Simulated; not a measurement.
Wavefunction ladder for CH5FOSSi (`C[Si](O)(F)S`)

| atom | x (Å) | y (Å) | z (Å) |
| --- | --- | --- | --- |
| C1 | 1.0610 | -0.4968 | -0.8857 |
| Si2 | -0.2726 | 0.2823 | 0.1229 |
| O3 | -0.0435 | 0.1921 | 1.7393 |
| F4 | -0.3149 | 1.8427 | -0.2383 |
| S5 | -2.1141 | -0.6599 | -0.3342 |
| H6 | 0.8200 | -0.4491 | -1.9501 |
| H7 | 1.1919 | -1.5439 | -0.6064 |
| H8 | 2.0088 | 0.0242 | -0.7288 |
| H9 | 0.4076 | 0.9267 | 2.1593 |
| H10 | -2.7442 | -0.1184 | 0.7219 |

The species carries charge 0 and has multiplicity 1. Geometry: relaxed with PBE0-D4/def2-TZVP. It is one conformer, not always the lowest. Frozen core, restricted reference. CBS rows extrapolate triple and quadruple zeta; past MP2 they add the triple-zeta difference.

```
     basis     HF (Eh)  MP2 corr.  CCSD corr.       (T)  CCSD(T) total
  def2-SVP  -901.31937          ?           ?  -0.01742              ?
def2-TZVPP  -901.84451   -0.96155           ?  -0.03641              ?
def2-QZVPP  -901.87554          ?           –         –              –
 CBS(def2)  -901.87982   -1.10359    -1.14182     as TZ     -903.05805
```

(1) Fill in the withheld values. (Best estimate.)

## Answers

(1) The program gave: def2-SVP MP2 corr.: -0.73867; def2-SVP CCSD corr.: -0.78239; def2-SVP CCSD(T) total: -902.11918; def2-TZVPP CCSD corr.: -0.99978; def2-TZVPP CCSD(T) total: -902.88070; def2-QZVPP MP2 corr.: -1.04315.

Wall times of runs on this molecule (10 atoms): PBE0-D4/def2-SVP single point, 1.1 s; PBE0-D4/def2-TZVPP single point, 3.1 s; PBE0-D4/def2-QZVPP single point, 8.5 s; MP2/def2-QZVPP single point, 20 s; PBE0-D4/def2-TZVP vibrational analysis, 2.2 min; CCSD(T)/def2-TZVPP single point, 2.5 min. They ran on 4 threads of Arm Neoverse V1. The hosts were shared, and the program was a development build.
